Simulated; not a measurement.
## Nudged elastic band run: BrH$_{5}$Sn

Input file:

```yaml
crystal:
  periodic: [false, false, false]
  atoms:
    - { symbol: Sn, position_ang: [0.311309, 0.0, -0.156945] }
    - { symbol: H, position_ang: [0.185326, 0.0, 1.555653] }
    - { symbol: H, position_ang: [1.969818, 0.0, -0.577056] }
    - { symbol: H, position_ang: [-0.44817, 1.402951, -0.767005] }
    - { symbol: H, position_ang: [-0.44817, -1.402951, -0.767005] }
    - { symbol: Br, position_ang: [-3.34872, 0.0, 1.875878] }
    - { symbol: H, position_ang: [-1.973094, 0.0, 2.244579] }
basis:
  gaussian: { orbitals: def2-SVP }
hamiltonian:
  xc: pbe0
  dispersion: d4
neb:
  order_check: false
  images: 7
  f_tol: 0.5
  max_iterations: 60
  final_atoms:
    - { symbol: Sn, position_ang: [-0.46938953, 1.99e-06, -0.75314105] }
    - { symbol: H, position_ang: [0.06106755, -8.88e-06, 3.50285277] }
    - { symbol: H, position_ang: [0.83587539, 5.84e-06, 0.34597716] }
    - { symbol: H, position_ang: [-0.52626606, 1.41837461, -1.70140465] }
    - { symbol: H, position_ang: [-0.52626445, -1.41837639, -1.70139615] }
    - { symbol: Br, position_ang: [-2.55367643, 5.8e-06, 0.63521134] }
    - { symbol: H, position_ang: [-0.57304747, -2.97e-06, 3.07999959] }
  initial_path:
    images:
      - { positions_ang: [[0.311309, 0.0, -0.156945], [0.185326, 0.0, 1.555653], [1.969818, 0.0, -0.577056], [-0.44817, 1.402951, -0.767005], [-0.44817, -1.402951, -0.767005], [-3.34872, 0.0, 1.875878], [-1.973094, 0.0, 2.244579]] }
      - { positions_ang: [[0.23570652, 0.0, -0.11521378], [0.13157076, 0.0, 1.69164563], [1.89239313, 0.0, -0.56754756], [-0.53606799, 1.40716325, -0.72136731], [-0.53606799, -1.40716325, -0.72136731], [-3.19905535, 0.0, 1.62452838], [-1.74018006, 0.0, 2.21742095]] }
      - { positions_ang: [[0.16010403, 0.0, -0.07348256], [0.07781551, 0.0, 1.82763826], [1.81496826, 0.0, -0.55803911], [-0.62396599, 1.4113755, -0.67572962], [-0.62396599, -1.4113755, -0.67572962], [-3.0493907, 0.0, 1.37317876], [-1.50726612, 0.0, 2.1902629]] }
      - { positions_ang: [[0.08450155, 0.0, -0.03175134], [0.02406027, 0.0, 1.96363089], [1.73754338, 0.0, -0.54853067], [-0.71186398, 1.41558775, -0.63009193], [-0.71186398, -1.41558775, -0.63009193], [-2.89972605, 0.0, 1.12182914], [-1.27435218, 0.0, 2.16310486]] }
      - { positions_ang: [[0.00889906, 0.0, 0.00997988], [-0.02969498, 0.0, 2.09962351], [1.66011851, 0.0, -0.53902223], [-0.79976198, 1.4198, -0.58445425], [-0.79976198, -1.4198, -0.58445425], [-2.7500614, 0.0, 0.87047952], [-1.04143824, 0.0, 2.13594681]] }
      - { positions_ang: [[-0.11067309, 5.0e-07, -0.18080035], [-0.00700435, -2.22e-06, 2.45043083], [1.45405773, 1.46e-06, -0.31777238], [-0.731388, 1.41944365, -0.86369185], [-0.73138759, -1.4194441, -0.86368972], [-2.70096516, 1.45e-06, 0.81166247], [-0.92434055, -7.4e-07, 2.37196]] }
      - { positions_ang: [[-0.23024524, 9.9e-07, -0.37158058], [0.01568629, -4.44e-06, 2.80123814], [1.24799695, 2.92e-06, -0.09652254], [-0.66301402, 1.41908731, -1.14292945], [-0.66301321, -1.41908819, -1.1429252], [-2.65186892, 2.9e-06, 0.75284543], [-0.80724286, -1.48e-06, 2.6079732]] }
      - { positions_ang: [[-0.34981738, 1.49e-06, -0.56236082], [0.03837692, -6.66e-06, 3.15204545], [1.04193617, 4.38e-06, 0.12472731], [-0.59464004, 1.41873096, -1.42216705], [-0.59463883, -1.41873229, -1.42216067], [-2.60277268, 4.35e-06, 0.69402838], [-0.69014517, -2.23e-06, 2.84398639]] }
      - { positions_ang: [[-0.46938953, 1.99e-06, -0.75314105], [0.06106755, -8.88e-06, 3.50285277], [0.83587539, 5.84e-06, 0.34597716], [-0.52626606, 1.41837461, -1.70140465], [-0.52626445, -1.41837639, -1.70139615], [-2.55367643, 5.8e-06, 0.63521134], [-0.57304747, -2.97e-06, 3.07999959]] }
```

Run as:

```bash
$ dft run input.yaml --threads 1 --pin off --max-ram 2048MiB --backend cpu --events-out ev --progress --plain --runs-dir out
```

Output, in part (warnings, iteration lines, the closing report on the highest movable image, with atoms numbered from 0):

```
NEB end point (image 0): max|allowed force component| = 1.683e-2 eV/Å (the criterion of neb.relax_end_points is 1.000e-1)
NEB end point (image 8): max|allowed force component| = 4.590e-3 eV/Å (the criterion of neb.relax_end_points is 1.000e-1)
NEB iter   1: max|band force component| = 5.256e0 eV/Å  barrier→ = 2.1871 eV  barrier← = 2.9241 eV  Δτ_max = 0.2000 Å  (223 SCF iters)
NEB iter   2: max|band force component| = 2.009e0 eV/Å  barrier→ = 1.4840 eV  barrier← = 2.2210 eV  Δτ_max = 0.2000 Å  (198 SCF iters)
NEB iter   3: max|band force component| = 3.060e0 eV/Å  barrier→ = 1.2380 eV  barrier← = 1.9750 eV  Δτ_max = 0.1012 Å  (185 SCF iters)
NEB iter   4: max|band force component| = 7.320e-1 eV/Å  barrier→ = 1.2423 eV  barrier← = 1.9793 eV  Δτ_max = 0.1992 Å  (180 SCF iters)
NEB iter   5: max|band force component| = 6.166e-1 eV/Å  barrier→ = 1.1462 eV  barrier← = 1.8832 eV  CI = image 3  Δτ_max = 0.1206 Å  (174 SCF iters)
NEB iter   6: max|band force component| = 7.780e-1 eV/Å  barrier→ = 1.1616 eV  barrier← = 1.8986 eV  CI = image 3  Δτ_max = 0.0600 Å  (171 SCF iters)
NEB iter   7: max|band force component| = 8.588e-1 eV/Å  barrier→ = 1.1438 eV  barrier← = 1.8808 eV  CI = image 3  Δτ_max = 0.0303 Å  (171 SCF iters)
NEB iter   8: max|band force component| = 1.157e-1 eV/Å  barrier→ = 1.1442 eV  barrier← = 1.8812 eV  CI = image 3  Δτ_max = 0.0000 Å  (339 SCF iters)
Total energy: -75940.47228058 eV, -2790.7608820106 hartree
Atom 0 at    -0.174617    -0.000000    -0.132209 Å, force    -0.047831     0.000000    -0.028029 eV/Å
Atom 1 at    -0.037135    -0.000001     1.852331 Å, force    -0.038106     0.000000     0.046016 eV/Å
Atom 2 at     1.549706     0.000001    -0.011296 Å, force     0.021654    -0.000000    -0.021543 eV/Å
Atom 3 at    -0.697098     1.483633    -0.778138 Å, force     0.034261    -0.027638     0.007566 eV/Å
Atom 4 at    -0.697097    -1.483634    -0.778138 Å, force     0.034261     0.027638     0.007566 eV/Å
Atom 5 at    -2.730574     0.000002     1.357000 Å, force    -0.066575     0.000000     0.034116 eV/Å
Atom 6 at    -0.964886    -0.000000     1.898549 Å, force     0.062337    -0.000000    -0.045693 eV/Å
Dipole moment:     0.741485    -0.000000    -0.386650 e Å
```

It converged. The threshold of 0.5 eV/Å is loose, so the images may lie well off the minimum-energy path. Another band between the same ends (7 images) ends at a top of the same energy, where a vibrational analysis finds 1 clearly imaginary mode. The orbitals stay closed-shell, which can raise the energy where a bond breaks towards radicals; this wasn't checked here.

Final band (atoms are numbered from 1 in the order of the input):

```csv
image,path coordinate (Å),energy (kJ/mol),Sn1–H2 (Å),Br6–H7 (Å),Sn1–Br6 (Å)
0,0.00,0.0,1.72,1.42,4.19
1,0.59,4.2,1.73,1.44,3.78
2,1.19,40.3,1.77,1.50,3.30
3,1.78,110.4,1.99,1.85,2.96
4,2.37,44.7,2.33,2.19,2.68
5,2.96,-21.1,2.73,2.43,2.55
6,3.55,-56.6,3.18,2.64,2.51
7,4.14,-69.1,3.73,2.90,2.51
8,4.73,-71.1,4.29,3.15,2.50
```

The run took 3.9 min on 1 thread of Arm Neoverse V1, on a shared host, peak memory 0.18 GiB.
